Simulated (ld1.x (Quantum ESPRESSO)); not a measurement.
# tantalum (Ta) TM semilocal: all-electron and pseudo phase curves

```json
{
  "Element": "Ta",
  "Generator": "ld1.x (Quantum ESPRESSO) 7.5",
  "Type": "norm-conserving Troullier–Martins (semilocal form)",
  "Functional": "LDA (PZ)",
  "Relativity": "scalar-relativistic",
  "Frozen core": "[Kr] 4d10 4f14 5s2",
  "Valence charge": "11",
  "Reference configuration": "5p6 5d3 6s2 6p0",
  "Partial waves": "5p (bound): rc 1.45 bohr; 5d (bound): rc 1.75 bohr; 6s (bound): rc 2.90 bohr",
  "Local potential": "the s channel",
  "Core correction": "Bessel-smoothed model core, default radius (core density twice the valence density)"
}
```

The phase is arctan(r·u′/u) with u = r·R(r), unwrapped; energies in Ry, scanned from -5 to 5 Ry. A pole is an energy at which the radial function vanishes at the test radius. The pseudo phase is shifted by a multiple of π to meet the all-electron one at the reference energy, and phase errors are pseudo minus all-electron; the curves can meet again beyond the range given. Levels narrower than the energy grid can be missing from the lists of poles.

| channel | radius (bohr) | reference energy (Ry) | poles, all-electron | poles, pseudo | unbroken range about the reference energy with phases within 0.05 rad | phase error 1 Ry above the reference energy (rad) |
| --- | --- | --- | --- | --- | --- | --- |
| s | 3.17 | -0.41 | 0.87 | 0.80, 4.69 | below 1.8 | -0.008 |
| p | 3.17 | -2.91 | -2.88, 2.05 | -2.88, 2.00 | below 4.0 | -0.000 |
| d | 3.17 | -0.28 | 0.04, 4.20 | 0.04, 4.16 | the whole range | -0.001 |

Phases in the s channel:

| E (Ry) | all-electron | pseudo |
| --- | --- | --- |
| -5.00 | 1.419 | 1.417 |
| -4.74 | 1.413 | 1.411 |
| -4.48 | 1.407 | 1.406 |
| -4.22 | 1.401 | 1.399 |
| -3.96 | 1.394 | 1.392 |
| -3.70 | 1.386 | 1.384 |
| -3.44 | 1.376 | 1.375 |
| -3.18 | 1.366 | 1.364 |
| -2.92 | 1.353 | 1.352 |
| -2.66 | 1.338 | 1.336 |
| -2.40 | 1.319 | 1.317 |
| -2.14 | 1.294 | 1.293 |
| -1.88 | 1.262 | 1.260 |
| -1.62 | 1.216 | 1.214 |
| -1.36 | 1.146 | 1.143 |
| -1.10 | 1.024 | 1.021 |
| -0.84 | 0.766 | 0.763 |
| -0.58 | 0.115 | 0.113 |
| -0.32 | -0.788 | -0.789 |
| -0.06 | -1.207 | -1.209 |
| 0.20 | -1.385 | -1.389 |
| 0.46 | -1.481 | -1.488 |
| 0.72 | -1.544 | -1.553 |
| 0.98 | -1.590 | -1.604 |
| 1.24 | -1.628 | -1.648 |
| 1.50 | -1.664 | -1.693 |
| 1.76 | -1.699 | -1.745 |
| 2.02 | -1.738 | -1.814 |
| 2.28 | -1.785 | -1.928 |
| 2.54 | -1.847 | -2.172 |
| 2.80 | -1.939 | -2.911 |
| 3.06 | -2.098 | -3.972 |
| 3.32 | -2.426 | -4.353 |
| 3.58 | -3.131 | -4.502 |
| 3.84 | -3.866 | -4.582 |
| 4.10 | -4.216 | -4.634 |
| 4.36 | -4.381 | -4.672 |
| 4.62 | -4.474 | -4.704 |
| 4.88 | -4.533 | -4.733 |

Timing: the calculation behind this needed 2.3 s of wall time on one thread (processor not recorded).
